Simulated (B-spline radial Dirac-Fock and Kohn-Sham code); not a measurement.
Compton profile of Fr³⁸⁺

System: the Fr³⁸⁺ ion, configuration [Kr] 4d10 4f3.

Input of the calculation (task.json; shells as n, l, electrons):

```json
{"items": [{
  "Z": 87,
  "q": 38,
  "cfg": [[1, 0, 2], [2, 0, 2], [2, 1, 6], [3, 0, 2], [3, 1, 6], [3, 2, 10], [4, 0, 2], [4, 1, 6], [4, 2, 10], [4, 3, 3]],
  "A": 223,
  "rrms": 5.6951,
  "do": ["scatter"],
  "s": [0.0, 0.05, 0.1, 0.15, 0.2, 0.25, 0.3, 0.35, 0.4, 0.45, 0.5, 0.6, 0.7, 0.8, 0.9, 1.0, 1.1, 1.2, 1.4, 1.6, 1.8, 2.0, 2.5, 3.0, 3.5, 4.0, 5.0, 6.0],
  "pz": [0, 0.1, 0.2, 0.3, 0.4, 0.5, 0.6, 0.8, 1.0, 1.2, 1.4, 1.6, 1.8, 2.0, 2.5, 3.0, 4.0, 5.0, 7.0, 10.0, 15.0, 20.0, 30.0, 40.0, 60.0, 100.0],
  "hv_scatter": [1000, 5000, 10000, 20000, 30000, 50000, 100000, 200000]
}]}
```

Launch: `python xray_run.py task.json out`

The computed values come from a radial atomic solver: the impulse approximation on Dirac-Fock orbitals of the configuration average with a finite nucleus. pz is in atomic units of momentum; subshell profiles are per electron, for a selection of subshells; open shells are spread over both j values by their weights.

| pz | J total | J 3s1/2 | J 3d3/2 | J 4f5/2 | J 4f7/2 |
| --- | --- | --- | --- | --- | --- |
| 0 | 2.201 | 0.0628 | 0.0259 | 0.0440 | 0.0444 |
| 0.5 | 2.196 | 0.0625 | 0.0259 | 0.0440 | 0.0444 |
| 0.6 | 2.194 | 0.0623 | 0.0259 | 0.0440 | 0.0444 |
| 0.8 | 2.188 | 0.0620 | 0.0259 | 0.0440 | 0.0444 |
| 1 | 2.181 | 0.0616 | 0.0259 | 0.0440 | 0.0444 |
| 1.2 | 2.171 | 0.0610 | 0.0259 | 0.0440 | 0.0444 |
| 1.4 | 2.161 | 0.0604 | 0.0259 | 0.0440 | 0.0444 |
| 1.6 | 2.148 | 0.0597 | 0.0259 | 0.0440 | 0.0444 |
| 1.8 | 2.134 | 0.0590 | 0.0259 | 0.0440 | 0.0444 |
| 2 | 2.118 | 0.0581 | 0.0259 | 0.0440 | 0.0444 |
| 2.5 | 2.070 | 0.0556 | 0.0259 | 0.0440 | 0.0444 |
| 3 | 2.010 | 0.0528 | 0.0259 | 0.0440 | 0.0444 |
| 4 | 1.857 | 0.0462 | 0.0259 | 0.0437 | 0.0441 |
| 5 | 1.669 | 0.0390 | 0.0258 | 0.0430 | 0.0433 |
| 7 | 1.263 | 0.0252 | 0.0255 | 0.0383 | 0.0384 |
| 10 | 0.8032 | 0.0111 | 0.0237 | 0.0248 | 0.0247 |
| 15 | 0.4476 | 0.00499 | 0.0172 | 0.00759 | 0.00737 |
| 20 | 0.2716 | 0.00474 | 0.0101 | 0.00193 | 0.00183 |
| 30 | 0.1111 | 0.00187 | 0.00254 | 0.000139 | 0.000127 |
| 40 | 0.05282 | 0.000396 | 0.000607 | 1.43e-05 | 1.25e-05 |
| 60 | 0.01712 | 0.000154 | 4.74e-05 | < 1e-6 | < 1e-6 |
| 100 | 0.003880 | 7.45e-05 | 1.13e-06 | < 1e-6 | < 1e-6 |

J(0) = 2.201. The 4d5/2 subshell gives the largest part, 16 %.

Mean momentum ⟨p⟩ by subshell (a.u.): 1s1/2 100, 2s1/2 35.7, 2p1/2 46.6, 2p3/2 38.7, 3s1/2 18.0, 3p1/2 21.4, 3p3/2 19.1, 3d3/2 22.9, 3d5/2 22.1, 4s1/2 10.3, 4p1/2 11.5, 4p3/2 10.7, 4d3/2 12.0, 4d5/2 11.7, 4f5/2 13.1, 4f7/2 12.9.
